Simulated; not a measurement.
Lr2+, 101 electrons, occupied as [Rn] 5f14 6d1 (not the ground configuration). All-electron calculation, Dirac Kohn-Sham, PBE, spin-unpolarised, spherical densities, finite nucleus; open shells are shared between the two j in proportion to 2j + 1; Fermi nuclear charge, rms radius 5.95 fm (estimated from 0.836 A^(1/3) + 0.57 fm). Program: a radial shooting solver on a logarithmic mesh with Libxc functionals.

X-ray form factor f0, the Fourier transform of the density (f0(0) = 101):

sin(theta)/lambda (1/angstrom),f0 (electrons)
0.05,100.016
0.1,97.284
0.15,93.313
0.2,88.651
0.25,83.736
0.3,78.878
0.4,69.999
0.5,62.578
0.6,56.495
0.8,47.251
1,40.568
1.25,34.302
1.5,29.298
2,21.531

Run time: the run behind this took 0.31 s on one thread (processor not recorded).
